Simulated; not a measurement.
Consider the cleavage of the Si–Si bond: `F[Si]([SiH3])([SiH3])Cl` + `CO[Si](O)(O)O` → `CO[Si](O)(O)O[SiH3]` + `F[SiH]([SiH3])Cl`.

Gas-phase electronic energies from the program, PBE0-D4/def2-TZVP geometries. CCSD(T)/CBS adds triple-zeta CCSD(T) − MP2 to the extrapolated MP2 energy (def2 sets, frozen cores). DFT in def2-TZVPP. Each species was taken in one conformer, which may not be the lowest.

Task: Is it downhill or uphill in electronic energy at CCSD(T)/CBS, and by how much? (Best estimate.)

Result: The calculation gave: Downhill: ΔE = -27.0 kcal/mol.

Task: What do these levels give: ωB97X-V, ωB97M-V, B2PLYP, PBE, r2SCAN, PBE0, HF/def2-TZVPP, MP2/def2-TZVPP, CCSD(T)/def2-TZVPP, MP2/def2-QZVPP, HF/CBS(def2), CCSD/CBS(def2)? (An estimate is asked.)

Result: the program gave: ωB97X-V -26.5, ωB97M-V -27.3, B2PLYP -28.1, PBE -20.1, r2SCAN -25.0, PBE0 -22.7, HF/def2-TZVPP -34.7, MP2/def2-TZVPP -28.8, CCSD(T)/def2-TZVPP -27.4, MP2/def2-QZVPP -28.7, HF/CBS(def2) -35.4, CCSD/CBS(def2) -28.1 kcal/mol.

Largest T1 diagnostic among the species: 0.013.

In def2-TZVPP, CCSD(T) changes the Hartree–Fock value by +7.2 kcal/mol (the triples alone add +1.1 kcal/mol) and MP2 changes it by +5.9 kcal/mol. From PBE to PBE0 (25 % exact exchange), in def2-TZVPP and without D4, ΔE moves by −2.6 kcal/mol.

Wall times of runs on species here (8 to 15 atoms): PBE0-D4/def2-TZVPP single point (4 runs), 1.7 to 4.7 s each on 2 to 4 threads, plus one NVIDIA H100 GPU for one of the runs; PBE0-D4/def2-TZVP vibrational analysis (3 runs), 77 s to 3.2 min each on 2 to 4 threads. They ran on various AMD EPYC and Arm Neoverse processors (where recorded). Some hosts and some GPUs were shared, and the program was a development build.
